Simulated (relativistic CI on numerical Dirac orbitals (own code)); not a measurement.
## Sg¹⁰⁵⁺: sensitivity of the levels to the model

Base calculation: Dirac-Coulomb-Breit CI, separate exchange-only KLI orbitals for each configuration, a model potential for QED.

Configurations in the expansion: 1s, 2s, 2p, 3s, 3p, 3d, 4s, 4p, 4d, 4f, 5s, 5p, 5d, 5f, 5g, 6s, 6p, 6d. Levels of other configurations are missing.

The lowest level and the first level of each name with at least 55 % of one term (blank where a level has no safe partner in the second run):

| Level | Base (eV) | Shift (eV) |
| --- | --- | --- |
| 1s 2S_1/2 | 0 | 0 |
| 2p 2P°_1/2 | 136751 | -22125 |
| 2s 2S_1/2 | 136970 | -22340 |
| 2p 2P°_3/2 | 146094 | -31468 |
| 3p 2P°_1/2 | 165149 | -29290 |
| 3s 2S_1/2 | 165213 | -29353 |
| 3d 2D_3/2 | 167930 | -32071 |
| 3p 2P°_3/2 | 167936 | -32077 |
| 3d 2D_5/2 | 168561 | -32702 |
| 4p 2P°_1/2 | 174647 | -31357 |
| 4s 2S_1/2 | 174673 | -31382 |
| 4d 2D_3/2 | 175798 | -32507 |
| 4p 2P°_3/2 | 175800 | -32510 |
| 4f 2F°_5/2 | 176067 | -32776 |

**Question.** One thing was changed in a second run, which moved the levels as shown. Which?
A. non-relativistic limit
B. QED terms removed
C. Breit term removed
D. configuration mixing switched off

**Answer.** A. Non-relativistic limit. Without relativity the fine structure collapses and s electrons lose their extra binding.

Cost: of two timed runs behind this, the shorter needed 0.38 s of wall time and the longer 3.8 s, on one thread (processor not recorded).
